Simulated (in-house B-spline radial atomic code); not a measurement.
**Ionising Am63+ with different functionals**

Computed with a B-spline radial code for spherical atoms: scalar-relativistic (spin-free X2C) Hamiltonian, Fermi nucleus of rms radius 5.9048 fm, spin-polarised at highest spin, spherical fractional occupations for the functionals, the average over the highest-spin determinants for Hartree-Fock. The ionisation energy is the difference of two self-consistent energies, [Ar] 3d10 4s2 4p2 → [Ar] 3d10 4s2 4p1, without Breit or QED terms; ε is the level of the shell that loses the electron (its least bound occupied spin orbital). There is no spin-orbit coupling in this Hamiltonian.

Hybrids are left out here: with spherical fractional occupations of an open shell their exact exchange keeps a self-interaction that integer-occupation calculations don't have.

```json
{"method": "Hartree-Fock", "rung": "Hartree-Fock", "ΔSCF (eV)": "4392.4", "-ε(4p) (eV)": "4392.9"}
{"method": "LDA exchange-only", "rung": "LDA", "ΔSCF (eV)": "4392.6", "-ε(4p) (eV)": "4353.5"}
{"method": "RPBE", "rung": "GGA", "ΔSCF (eV)": "4394.5", "-ε(4p) (eV)": "4355.9"}
{"method": "AM05", "rung": "GGA", "ΔSCF (eV)": "4394.6", "-ε(4p) (eV)": "4355.7"}
{"method": "revTPSS", "rung": "meta-GGA", "ΔSCF (eV)": "4394.6", "-ε(4p) (eV)": "4356.3"}
```

Among the functionals, which spreads more, the ΔSCF values or the orbital energies?

The orbital energies: ΔSCF values span about 2.0 eV and the orbital energies 2.9 eV.

How do they compare with the NIST value?

NIST lists 4642 eV ± 19 (tabulated theory, ground level to ground level). Errors run from -249.6 to -247.4 eV. The correlated functionals all miss on the same side by more than they spread, so the cause is common to them (spin-orbit coupling, Breit-QED terms, multiplet and fine-structure energies, or a listed next ion that isn't the cheapest removal here) and closeness doesn't rank the functionals. Hartree-Fock also lacks correlation.

Run times: 5 timed runs behind this needed 0.16 to 0.4 s of wall time each (median 0.18 s), on one thread (processor not recorded).
